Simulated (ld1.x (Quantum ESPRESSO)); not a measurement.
## Building the ultrasoft potential for phosphorus (PBE, non-relativistic).

P (Z = 15), ultrasoft, made with ld1.x (Quantum ESPRESSO) 7.5 (PBE, non-relativistic). Core [Ne], reference 3s2 3p3. Waves: 3s (bound): rcut 1.00, rcutus 1.30 bohr; 3s channel at -0.3 Ry: rcut 1.00, rcutus 1.30 bohr; 3p (bound): rcut 1.45, rcutus 2.00 bohr; 3p channel at 1.2 Ry: rcut 1.45, rcutus 2.00 bohr; 3d channel at 0.5 Ry: rcut 1.45, rcutus 1.95 bohr; 3d channel at 1 Ry: rcut 1.45, rcutus 1.95 bohr. Local part: all-electron potential smoothed inside 1.00 bohr (lloc = -2). Core correction: a·sin(br)/r model core inside 0.65 bohr. Augmentation charge: PSQ, inside the norm-conserving radii.

All-electron outer shells of the reference configuration (PBE, non-relativistic, ld1.x):

```csv
shell,level (eV),outermost node (bohr),outermost maximum (bohr)
2p,-124.51,–,0.36
3s,-13.90,0.66,1.58
3p,-5.52,0.64,1.83
```

Calculated quality:

```
Cutoffs needed                            : 21 Ry and 30 Ry (the cutoffs (Ry, on a coarse ladder) from which the occupation-weighted sum of valence levels, in a spherical-Bessel basis at the reference potential, stays within 10 and 1 mRy of its value at 400 Ry)
Ghost test                                : ghost state, extra bound levels that the all-electron valence spectrum of the same l lacks: s at -55.4 eV; a true bound ghost makes a file unfit for plane-wave use (spherical-Bessel basis up to 400 Ry, 20 bohr box)
Configuration tests                       : test run stopped at test 3 of 7 (negative rho)
Lowest eigenvalue of the overlap operator : 0.62 (s channel)
Density cutoff estimated by the generator : 248 Ry
```

Generation and tests took about 2.3 s on one core of a shared server CPU.
